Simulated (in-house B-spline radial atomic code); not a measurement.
RPA and G0W0 on BHandHLYP: Ds⁵⁺

Configuration [Rn] 5f14 6d5, highest spin, mean-field start BHandHLYP. Computed with a B-spline radial code for spherical atoms: all electrons, scalar-relativistic (spin-free one-electron X2C), finite nucleus, each spin shell either full or empty, empty states to l = 9 with an (l + 1/2)⁻⁴ tail; G0W0 by contour deformation at full frequency.

Without the two-electron picture change, the correlation of inner shells comes somewhat too large for so heavy an element.

Command:
```bash
python run_gw.py task.json out
```
Settings (radii: box in bohr, nucleus in fm):
```
Z                        110
electrons                105
configuration            [Rn] 5f14 6d5
hamiltonian              x2c
method                   bhandhlyp
lmax                     9
rms_radius               6.05221
spin_polarised           True
box_radius               10.43
intervals                66
```

Time taken, with all properties: 7.3 s on 1 thread of AMD EPYC 9R45 96-Core Processor (Zen 5), with other jobs on the host.

Energies (hartree):

```csv
term,value
mean-field total,-44768.43303
Hartree-Fock functional on these orbitals,-44756.77062
direct second order,-11.217
second-order exchange,2.7197
SOSEX correction,2.5994
```

(1) What is the RPA correlation energy, and what remains with SOSEX?

Quasi-particle levels (eV):

| level | occupied | mean field | Σx - vxc | Σc | QP weight | G0W0 |
| --- | --- | --- | --- | --- | --- | --- |
| 6d up | yes | -66.07 | -3.24 | ? | ? | ? |
| 6p down | yes | -117.36 | -3.83 | -0.40 | 0.947 | -121.60 |
| 5f down | yes | -123.87 | -6.84 | 2.48 | 0.905 | -128.23 |
| 6d down | no | -55.38 | 5.45 | -2.98 | 0.957 | -52.92 |

G0W0 = mean field + (Σx - vxc) + Σc, with Σc (partial-wave tail included) taken at the quasi-particle energy. Only the outer levels were computed. Levels of low weight are left out.

(2) Where does G0W0 put 6d up?

## Answers

(1) RPA gives -10.045 hartree (-2.6 eV per electron); RPA + SOSEX gives -7.4452, and the second-order doubles -8.4972 hartree (no singles). RPA lacks exchange-type terms and so overcorrelates at short range.

(2) At -69.94 eV, with Σc = -0.63 eV and a quasi-particle weight of 0.957. The tabulated removal energy is 65 ± 2 eV (NIST, tabulated theory); the calculation leaves out spin-orbit coupling, Breit and QED terms, and what these don't explain is the method's own error.
